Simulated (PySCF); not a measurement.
# Finite-field polarisability of Rn²⁺ (radon, charge +2)

[Xe] 4f14 5d10 6s2 6p4, high-spin 3P determinant. Computed with PySCF 2.14 in aug-cc-pVTZ-PP with ECP60MDF (6s5p4d2f, 55 functions), with scalar relativity through the core potential. Frozen: 5s2 5p6 5d10. Energy changes in a uniform field (μhartree):

```csv
axis,F (au),HF,MP2,CCSD,CCSD(T)
x,0.0037,-102.634,-103.360,-103.345,-103.413
x,0.0074,-410.580,-413.485,-413.423,-413.698
y,0.0036,-102.266,-103.265,-103.105,-103.247
y,0.0072,-409.137,-413.134,-412.496,-413.064
```

By symmetry the remaining axis equals x.

Question: Derive α along x at CCSD(T) from the two fields.

Answer: With ΔE = −αF²/2 − γF⁴/24, α = −(16 ΔE(F) − ΔE(2F))/(6F²) = 15.11 bohr³.

Question: And the mean polarisability at each level?

Answer: The components xx, yy, zz at CCSD(T) are 15.11, 15.93, 15.11, the third axis being equal by symmetry to one of the two computed. Means: HF 15.26, MP2 15.38, CCSD 15.37, CCSD(T) 15.38 bohr³.

Spin-orbit coupling is strong in this species (close to jj coupling), so the high-spin LS determinant is a model state, not a physical level.
